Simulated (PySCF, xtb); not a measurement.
C2H10Cl2O2Si3, SMILES C[Si](C)(O[SiH3])O[SiH](Cl)Cl. Atoms are numbered in the order given.

```xyz
19

Si    -2.7976     1.2075     0.5316
O     -2.2254    -0.2493    -0.0255
Si    -0.9069    -1.1715    -0.4149
C     -1.3740    -2.3632    -1.7610
C     -0.2056    -1.9659     1.1196
O      0.2633    -0.1328    -1.0561
Si     1.4872     0.8040    -0.5320
Cl     3.1069    -0.3718    -0.0162
Cl     0.8852     1.8300     1.1688
H     -4.2757     1.2145     0.3541
H     -2.4774     1.3791     1.9768
H     -2.2028     2.3325    -0.2434
H     -1.7257    -1.8181    -2.6509
H     -2.1827    -3.0324    -1.4268
H     -0.5110    -2.9821    -2.0537
H      0.0269    -1.1979     1.8744
H      0.7259    -2.5076     0.8916
H     -0.9226    -2.6750     1.5629
H      1.8955     1.7693    -1.5646
```
Charge 0, spin multiplicity 1.

The structure is a stationary point at B3LYP-D3(BJ)/def2-SVP. This is a generated structure with no PubChem entry under its InChIKey; it may be hypothetical. Other conformers were not sampled.

Method: C-PCM-ωB97X/def2-SVP (PySCF).

The values are the electrostatic part of the solvation free energy, E(continuum) − E(gas) at the gas-phase geometry, in a cavity of scaled van der Waals radii (PySCF's table); cavitation and dispersion terms are not included. In vacuum the orbital gap is 13.48 eV. The dipole moment in vacuum is 1.19 D.

```json
[
 {"solvent": "water", "ε": "78.36", "ΔG(elec) (kcal/mol)": "___", "dipole (D)": "___", "gap (eV)": "___"},
 {"solvent": "chloroform", "ε": "4.71", "ΔG(elec) (kcal/mol)": "-1.9", "dipole (D)": "1.38", "gap (eV)": "13.43"},
 {"solvent": "toluene", "ε": "2.37", "ΔG(elec) (kcal/mol)": "-1.4", "dipole (D)": "1.32", "gap (eV)": "13.45"}
]
```

**Question.** What belongs in the gaps? (An estimate is asked for; the answer gives what the named calculation found.)

**Answer.** 
- water, ΔG(elec) (kcal/mol): -2.4
- water, dipole (D): 1.44
- water, gap (eV): 13.42

For comparison, GFN2-xTB/ALPB(water) (xtb, at the GFN2-xTB geometry, all terms of that model) gives 0.1 kcal/mol.
